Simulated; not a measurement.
C2H7AlBF can be A, `CB(F)[CH2][AlH2]`, or B, `C[CH]([AlH2])BF`.

Isolated molecules relaxed with PBE0-D4/def2-TZVP; ΔE leaves out vibrations. CCSD(T)/CBS adds triple-zeta CCSD(T) − MP2 to the extrapolated MP2 energy (def2 sets, frozen cores). DFT in def2-TZVPP. B3LYP here is the variant with VWN-RPA as its local correlation; programs differ in this. Each species was taken in one conformer, which may not be the lowest.

Which isomer does CCSD(T)/CBS put lower? Give the gap. (Estimate.)

The program gave: A, by 16.7 kcal/mol.

Give E(B) − E(A) in kcal/mol with B3LYP-D4, CCSD(T)/def2-TZVPP, CCSD/def2-TZVPP, HF/def2-TZVPP, PBE-D4, PBE0-D4, MP2/def2-TZVPP. (An estimate is asked.)

The program gave: B3LYP-D4 17.0, CCSD(T)/def2-TZVPP 16.8, CCSD/def2-TZVPP 17.0, HF/def2-TZVPP 17.7, PBE-D4 16.8, PBE0-D4 17.2, MP2/def2-TZVPP 16.7. None reverses the order clearly.

Largest T1 diagnostic: 0.012.

In def2-TZVPP, CCSD(T) changes the Hartree–Fock value by −0.9 kcal/mol (the triples alone add −0.3 kcal/mol) and MP2 changes it by −1.0 kcal/mol.

Wall times of runs on species here (12 atoms): PBE-D4/def2-TZVPP single point (2 runs), 1.9 to 2.1 s each; PBE0-D4/def2-TZVP vibrational analysis, 2.1 min. They ran on 4 threads of AMD EPYC 7B13 or AMD EPYC 7R13. The hosts were shared, so the times are rough. The program was a development build.
